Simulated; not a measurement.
Values are calculated unless marked as measured or tabulated.
Task: These are the eigenvalues of the occupied orbitals of an atom or ion with whole-number occupations (hartree). Level of theory: Dirac Kohn-Sham, LB94 model potential, spin-unpolarised, spherical densities, finite nucleus; Fermi nuclear charge, rms radius of each element as measured or else 0.836 A^(1/3) + 0.57 fm (a radial shooting solver on a logarithmic mesh with Libxc functionals).

1s1/2: -5791.629
2s1/2: -1137.529
2p1/2: -1104.886
2p3/2: -838.7106
3s1/2: -298.5852
3p1/2: -282.8714
3p3/2: -219.6735
3d3/2: -194.6957
3d5/2: -182.9523
4s1/2: -81.79040
4p1/2: -74.31000
4p3/2: -56.93402
4d3/2: -45.06089
4d5/2: -42.05073
4f5/2: -26.43549
4f7/2: -25.57647
5s1/2: -19.72887
5p1/2: -16.54199
5p3/2: -11.81733
5d3/2: -7.14295
5d5/2: -6.45969
6s1/2: -3.38704
6p1/2: -2.38427
6p3/2: -1.60064
5f5/2: -1.23710
5f7/2: -1.12615
7s1/2: -0.62457
6d3/2: -0.56535

Which element is it, and in what charge state? The configuration may be excited. Open shells, if any, fill j = l - 1/2 first.

Result: Z = 104, rutherfordium, charge +1: Rf+ in [Rn] 5f14 6d1 7s2. The list shows which subshells hold electrons but not how many an open one holds; the 1s level, -5791.6 hartree, gives Z - s = 107.6 by -(Z - s)^2/2, which with screening and relativity narrows Z to a few neighbours, and the depths of the outer levels then fix element, charge and occupations together.

Timing: the run behind this took 0.28 s of wall time on one thread (processor not recorded).
